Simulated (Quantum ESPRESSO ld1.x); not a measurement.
Values are calculated unless marked as measured or tabulated.
Problem. The aim is neutral lawrencium in [Rn] 5f14 7s2 7p1. What will ld1.x (Quantum ESPRESSO 7.5) do with this input?

```
 &input
    zed=103.0,
    iswitch=1,
    rel=0,
    lsd=2,
    dft='PW',
    config='[Rn] 5f14 7s2 7p1',
    prefix='ld1',
    max_out_wfc=37,
    file_charge='ld1.rho',
 /
```

Solution. Refused. The program stops in ld1_readin with "lsd not correct": lsd takes 0 or 1.

Output (excerpt):

```
     Program LD1 v.7.5 starts

 %%%%%%%%%%%%%%%%%%%%%%%%%%%%%%%%%%%%%%%%%%%%%%%%%%%%%%%%%%%%%%%%%%%%%%%%%%%%%%
     Error in routine ld1_readin (1):
     lsd not correct
 %%%%%%%%%%%%%%%%%%%%%%%%%%%%%%%%%%%%%%%%%%%%%%%%%%%%%%%%%%%%%%%%%%%%%%%%%%%%%%

     stopping ...
```

Run on one thread of a shared host, so times are rough (Intel(R) Xeon(R) Processor @ 2.60GHz): 0.18 s of CPU time, 1.1 s wall, peak memory 26 MiB.
